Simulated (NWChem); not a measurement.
Species: GaPH$_{6}$O$_{2}$; SMILES of its parts P.[OH][GaH][OH]

```xyz
10

Ga    -0.0905    -0.6893     0.3726
H     -0.0155    -0.8235     1.9266
O      1.1158    -1.3986    -0.7640
H      1.8695    -1.8101    -0.3314
O     -1.6776    -0.4118    -0.4477
H     -1.6661    -0.7375    -1.3541
P      0.2226     1.9152    -0.0726
H     -0.8983     2.6635     0.3677
H      0.0887     2.1638    -1.4619
H      1.2254     2.8880     0.2011
```
Atoms are numbered in this order, from 1.

Level: PBE0/def2-SVP (NWChem), optimised geometry, unscaled harmonic frequencies. 

Question: List the harmonic frequencies with IR intensities, and the thermochemistry.

Answer: 
```
frequency (cm⁻¹)  IR intensity (km/mol)
----------------  ---------------------
65                                  5.5
103                                11.2
135                                 1.1
144                                13.9
191                                21.4
268                                77.9
302                                26.7
323                                70.7
361                                24.5
557                               176.0
590                                96.1
669                                38.4
694                                81.8
794                                70.6
821                               121.7
987                                53.9
1110                               12.4
1117                                8.7
2001                              154.6
2441                               54.6
2484                               14.7
2498                               14.3
3904                               56.3
3927                               54.1
```

The zero-point energy comes out as 37.8 kcal/mol and the thermal correction to the enthalpy at 298.15 K (with zero-point energy) is 43.9 kcal/mol. The heat capacity Cv is 28.3 cal/(mol K). The entropy at 298.15 K and 1 atm (symmetry number 1) comes out as 91.1 cal/(mol K) and the dipole moment is 3.12 D.

Rigid rotor and harmonic oscillator; modes under 100 cm⁻¹ make the entropy uncertain.
